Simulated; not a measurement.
Po XVII, 68 electrons, occupied as [Xe] 4f14.

All-electron calculation, scalar-relativistic Kohn-Sham, SCAN, spin-polarised, spherical densities, finite nucleus; meta-GGA in the generalised Kohn-Sham scheme; Fermi nuclear charge, rms radius 5.5628 fm. Program: a radial shooting solver on a logarithmic mesh with Libxc functionals.

Energy parts (eV):
total: -601540.53
kinetic: 684594.58
electron-nucleus: -1482640.60
Hartree: 207173.26
exchange-correlation: -10667.78

Orbitals (lengths in bohr, moments of r in powers of bohr):
1s: occ. 2; eigenvalue (eV) -93652.96; <r^4> 3.139e-07
2s: occ. 2; eigenvalue (eV) -17208.08; <r^4> 0.00004474
2p: occ. 6; eigenvalue (eV) -14727.93; <r^4> 0.00003777
3s: occ. 2; eigenvalue (eV) -4437.178; <r^4> 0.001592
3p: occ. 6; eigenvalue (eV) -3727.306; <r^4> 0.001800
3d: occ. 10; eigenvalue (eV) -3023.639; <r^4> 0.001385
4s: occ. 2; eigenvalue (eV) -1284.690; <r^4> 0.03379
4p: occ. 6; eigenvalue (eV) -1050.464; <r^4> 0.04526
4d: occ. 10; eigenvalue (eV) -785.0089; <r^4> 0.05893
4f: occ. 14; eigenvalue (eV) -494.4800; <r^4> 0.07926
5s: occ. 2; eigenvalue (eV) -476.0693; <r^4> 0.6035
5p: occ. 6; eigenvalue (eV) -402.3057; <r^4> 0.8735

The highest occupied level is 5p at -402.31 eV. Summed over all electrons, <r^2> = 12.91 bohr^2, which gives a Langevin (diamagnetic) susceptibility term of -10.2 x 10^-6 cm^3/mol. The electron density at the nucleus is 3.487e+06 e/bohr^3 (large components only). The density falls to 0.001 e/bohr^3 at r = 1.88 bohr.

Run time: the calculation behind this took 0.31 s on one thread (processor not recorded).
